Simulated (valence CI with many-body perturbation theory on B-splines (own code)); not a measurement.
Results of a calculation; reference values are marked as such.
## Basis-set convergence for Rg LXXIII

Level of theory: configuration interaction combined with many-body perturbation theory (CI+MBPT): three valence electrons over a frozen Dirac-Fock core [Kr], a basis of 7 s, 7 p, 8 d, 6 f, 4 g, 1 h functions for each j, with the one-electron correlation potential Σ1 (screened to all orders), the two-electron term Σ2, the three-electron term Σ3, Breit, model QED; selected single and double excitations, second order for the rest, scaled by the run's own slope (own B-spline code, finite nucleus).

The last digits are not significant, and no measured levels were compared; by estimate large intervals hold to a few tenths of a per cent, small ones and those within an open d or f shell to about a per cent. The list stops below the first excitations out of the core. Only levels of the ground parity were solved; by the run's estimate the other parity begins above the list, which can be wrong where configurations are misplaced. The start configuration was taken from a lighter ion of the sequence.

The reference run has the lowest level (4d3/2^3) J=3/2 and an ionisation energy of 5542.64 eV. Its largest variational space holds 4289 state functions.

Levels are named by their leading jj configuration (3d3/2^4 stands for four electrons in 3d with j = 3/2), which in mixed levels can hold well under half, so a name can repeat and another be missing. Letters in brackets count levels of one name in rising energy.

Changed runs:
A. basis 6 s, 6 p, 5 d, 5 f, 1 g
B. basis 5 s, 5 p, 4 d, 4 f

Excitation energies of the reference run in cm⁻¹, and shifts in cm⁻¹:

```csv
Level,Reference,A,B
(4d3/2^2 4d5/2) J=5/2 [a],1185930,-213,-621
(4d3/2^2 4d5/2) J=3/2,1215190,-182,-293
(4d3/2^2 4d5/2) J=9/2,1242220,+9.4,+183
(4d3/2^2 4d5/2) J=7/2,1247090,-19,+99
(4d3/2^2 4d5/2) J=1/2,1247150,-95,+74
(4d3/2^2 4d5/2) J=5/2 [b],1385050,+118,+830
Ionisation energy (eV),5542.64,-0.05,-0.14
```

Time and hardware: 3 timed runs behind this took 33 to 40 s of wall time each, on one thread of Arm Neoverse V1. The hosts were shared with other jobs.
